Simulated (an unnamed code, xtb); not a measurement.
Species: chloro(difluoro)borane, sum formula BClF₂, net charge 0, singlet state. SMILES: FB(Cl)F

Atoms: B1, F2, F3, Cl4. Bonds: B1-F2, B1-F3, B1-Cl4.

Optimised bond lengths (Å) and angles (degrees) at several levels: GFN1-xTB with xtb; GFN2-xTB with xtb; r2SCAN/def2-TZVP with the unnamed code; wB97X-V/def2-TZVP with the unnamed code; MP2/def2-TZVP with the unnamed code.

| coordinate | GFN1-xTB | GFN2-xTB | r2SCAN/def2-TZVP | wB97X-V/def2-TZVP | MP2/def2-TZVP |
|---|---|---|---|---|---|
| B1-F2 | 1.324 | 1.313 | 1.314 | 1.316 | 1.316 |
| B1-Cl4 | 1.714 | 1.694 | 1.743 | 1.743 | 1.740 |
| F2-B1-F3 | 116.1 | 115.8 | 119.0 | 119.0 | 119.0 |
| F2-B1-Cl4 | 121.9 | 122.1 | 120.5 | 120.5 | 120.5 |
